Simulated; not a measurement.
**Which isomer of CClFSi− gives these data?**

These gas-phase data were calculated for one isomer of CClFSi− at BLYP-D3(BJ)/def2-SVPD (harmonic, unscaled wavenumbers; equilibrium rotational constants with average atomic masses):

- rotational constants: 12.35, 2.039, 1.75 GHz
- all wavenumbers above 1500 cm⁻¹: none

Candidates:

(1) the doublet with the links of `F/[Si-]=[C]\Cl`
(2) the doublet with the links of `F/[Si-]=[C]/Cl`

Question: Assign the data to one candidate and say why. Where the bands don't settle it, estimate the moments of inertia from typical bond lengths.

Answer: Candidate (1). The rotational constants decide: (2) would give 28.95, 1.668, 1.577 GHz.

The same quantities for all candidates:

```
     rotational constants (GHz)  wavenumbers above 1500 cm⁻¹  E above the lowest, BLYP-D3(BJ)/def2-SVPD (kcal/mol)
(1)          12.35, 2.039, 1.75                         none                                                   2.4
(2)         28.95, 1.668, 1.577                         none                                                   0.0
```

Harmonic stretches to hydrogen usually lie a few per cent above observed fundamentals. Open shells are spin-unrestricted. Programs: an electronic-structure code.

Timing: 4 timed runs behind this (inputs of 4 atoms) took 15 to 20 s of wall time each, on 2 threads of Intel Xeon 6975P-C (Granite Rapids). Launch command: `dft run input.yaml --threads 2 --pin off --max-ram 4350MiB --events-out events.jsonl --progress --plain --runs-dir runs`. The hosts were shared, and the program was a development build.
